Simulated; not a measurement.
Harmonic frequencies (cm⁻¹) at PBE0-D4/def2-TZVP from the program: 85, 112, 227, 227, 448, 550, 758, 917, 951, 1020, 1175, 1253, 1404, 1444, 1490, 1502, 3018, 3024, 3060, 3076, 3099.

Each molecule was computed in one conformer, which needn't be the lowest.

(1) Which molecule is it?
A. `C[CH2][Mg][F]`
B. `C[O][Mg][CH3]`
C. `[CH3][Mg][CH3]`
D. `C[CH2][Mg][OH]`

Answers

(1) A.

Wall times of runs on species here: PBE0-D4/def2-TZVP vibrational analysis (4 runs), 28 s to 2.4 min each. They ran on 2 to 4 threads of Arm Neoverse V1 or Intel Xeon Platinum 8488C (where recorded). Some shared hosts; development build.
